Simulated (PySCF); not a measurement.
A structure optimised at PBE-D3(BJ)/def2-SVP, used in a PySCF frequency run:

```
C
C 1 1.3567
O 1 1.3888 2 98.90
H 2 1.0934 1 137.31 3 -179.41
C 3 1.4756 1 86.31 2 0.14
H 5 1.1104 3 110.08 1 118.70
H 5 1.1105 6 110.35 3 -121.78
C 1 1.4964 2 139.79 4 1.20
H 8 1.1105 1 107.91 2 4.00
H 8 1.1144 9 106.55 1 -116.57
C 8 1.4643 9 110.31 10 -118.44
C 11 1.2214 10 150.17 8 -179.76
H 12 1.0807 10 161.01 8 -179.11
```
Charge 0, spin multiplicity 1.

Q: Write its SMILES and formula.

A: C#CCC1=CCO1, C6H6O

Q: What are its rotational constants (standard atomic weights)?

A: 7.2200, 1.6078, 1.4701 GHz
